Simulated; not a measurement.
Charge is removed step by step from the 6d5/2 level of neutral flerovium, starting from [Rn] 5f14 6d(3/2: 4, 5/2: 6) 7s2 7p2. All-electron calculation, Dirac Kohn-Sham, BLYP, spin-unpolarised, spherical densities, finite nucleus; open shells fill j = l - 1/2 first; Fermi nuclear charge, rms radius 6.1 fm (estimated from 0.836 A^(1/3) + 0.57 fm). Program: a radial shooting solver on a logarithmic mesh with Libxc functionals.

| removed (e) | E - E(0) (eV) | eigenvalue (eV) | E minus straight line (eV) |
|---|---|---|---|
| 0 | 0.000 | -12.612 | 0.000 |
| 0.1 | 1.312 | -13.627 | -0.479 |
| 0.2 | 2.726 | -14.660 | -0.856 |
| 0.3 | 4.244 | -15.708 | -1.128 |
| 0.4 | 5.868 | -16.772 | -1.295 |
| 0.5 | 7.599 | -17.851 | -1.355 |
| 0.6 | 9.439 | -18.943 | -1.306 |
| 0.7 | 11.388 | -20.049 | -1.148 |
| 0.8 | 13.449 | -21.167 | -0.878 |
| 0.9 | 15.622 | -22.297 | -0.496 |
| 1 | 17.909 | -23.439 | 0.000 |

Removing the whole electron costs 17.909 eV by Delta-SCF, against 12.612 eV from minus the eigenvalue at the starting occupation. Slater's transition state (half an electron removed) gives 17.851 eV. Integrating minus the eigenvalue over the occupation (Janak's theorem) gives 17.909 eV. The mean slope of the eigenvalue, de/dn, is 10.8 eV per electron.

Timing: 11 timed runs behind this took 0.27 to 0.29 s of wall time each (median 0.28 s), on one thread (processor not recorded).
